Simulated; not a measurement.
Results of a calculation; reference values are marked as such.
Species: the curium ion Cm54+. Configuration: [Kr] 4d6.

Level of theory: Dirac Kohn-Sham, LB94 model potential, spin-unpolarised, spherical densities, finite nucleus; open shells fill j = l - 1/2 first; Fermi nuclear charge, rms radius 5.8153 fm (a radial shooting solver on a logarithmic mesh with Libxc functionals).

Energy parts (eV):
part                   energy
kinetic            1011037.07
electron-nucleus  -1951328.50
Hartree             157236.14
(The LB94 potential has no energy functional, so no total or exchange-correlation energy is given.)

Orbitals (lengths in bohr, moments of r in powers of bohr; <r^-3> diverges for s and p1/2; r(max) is where P^2 peaks):
orbital,occ.,eigenvalue (eV),<r>,<r^2>,r(max),<r^-3>
1s1/2,2,-131616.0,0.01279,0.0002313,0.007505,-
2s1/2,2,-27334.51,0.05280,0.003376,0.04540,-
2p1/2,2,-26546.30,0.04242,0.002296,0.03193,-
2p3/2,4,-21770.93,0.05321,0.003452,0.04143,41550
3s1/2,2,-9070.334,0.1366,0.02149,0.1280,-
3p1/2,2,-8708.079,0.1278,0.01915,0.1180,-
3p3/2,4,-7572.016,0.1462,0.02483,0.1363,10780
3d3/2,4,-7001.957,0.1257,0.01847,0.1044,1926
3d5/2,6,-6775.573,0.1311,0.01995,0.1092,1445
4s1/2,2,-4136.939,0.2783,0.08742,0.2737,-
4p1/2,2,-3973.925,0.2731,0.08492,0.2677,-
4p3/2,4,-3606.853,0.3017,0.1032,0.2979,3605
4d3/2,4,-3354.188,0.2886,0.09558,0.2807,647.0
4d5/2,2,-3280.948,0.2963,0.1005,0.2887,476.2

The highest occupied level is 4d5/2 at -3280.9 eV. The density falls to 0.001 e/bohr^3 at r = 0.82 bohr.

Run time: the calculation behind this took 0.13 s on one thread (processor not recorded).
